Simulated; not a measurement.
Consider the redistribution: `[CH3][Ta]([CH3])(=[O])[F]` + `F[C]1=C[CH2][AlH]1` → `[CH3][Ta](=[O])([F])[F]` + `C[C]1=C[CH2][AlH]1`.

Calculated with an electronic-structure code (gas phase, PBE0-D4/def2-TZVP geometries, no zero-point term in ΔE). CCSD(T)/CBS is the MP2 limit (def2-TZVPP, def2-QZVPP) plus CCSD(T) − MP2 in def2-TZVPP, frozen cores. Functionals use def2-TZVPP. B3LYP here is the variant with VWN-RPA as its local correlation; programs differ in this. Elements past krypton have def2 core potentials. For Ta outer-core shells are correlated without core-valence functions, which leaves a few kJ/mol of doubt a bond.

(1) Is it downhill or uphill in electronic energy at CCSD(T)/CBS, and by how much? (Best estimate.)

(2) What do these levels give: PBE-D4, r2SCAN-D4, ωB97X-V, ωB97M-V, B2PLYP, r2SCAN, B3LYP, SCS-MP2/def2-TZVPP, CCSD(T)/def2-TZVPP, MP2/def2-QZVPP, SCS-MP2/def2-QZVPP, HF/CBS(def2)? (An estimate is asked.)

Largest T1 diagnostic among the species: 0.020.

Answers

(1) The program gave: Downhill: ΔE = -230.4 kJ/mol.

(2) The calculation gave: PBE-D4 -222.6, r2SCAN-D4 -230.2, ωB97X-V -230.7, ωB97M-V -228.1, B2PLYP -233.3, r2SCAN -230.0, B3LYP -227.7, SCS-MP2/def2-TZVPP -237.4, CCSD(T)/def2-TZVPP -229.6, MP2/def2-QZVPP -239.8, SCS-MP2/def2-QZVPP -237.9, HF/CBS(def2) -235.3 kJ/mol.

From PBE to PBE0 (25 % exact exchange), in def2-TZVPP and without D4, ΔE moves by −3.7 kJ/mol.

Wall-clock times of runs on species here (8 to 12 atoms): PBE-D4/def2-TZVPP single point (4 runs), 2.5 to 3.7 s each on 2 to 4 threads; PBE0-D4/def2-TZVP vibrational analysis (3 runs), 34 s to 3.2 min each on 2 to 4 threads, plus one NVIDIA H100 GPU for one of the runs. They ran on various AMD EPYC and Arm Neoverse processors. The hosts and some GPUs were shared with other jobs. The program was a development build.
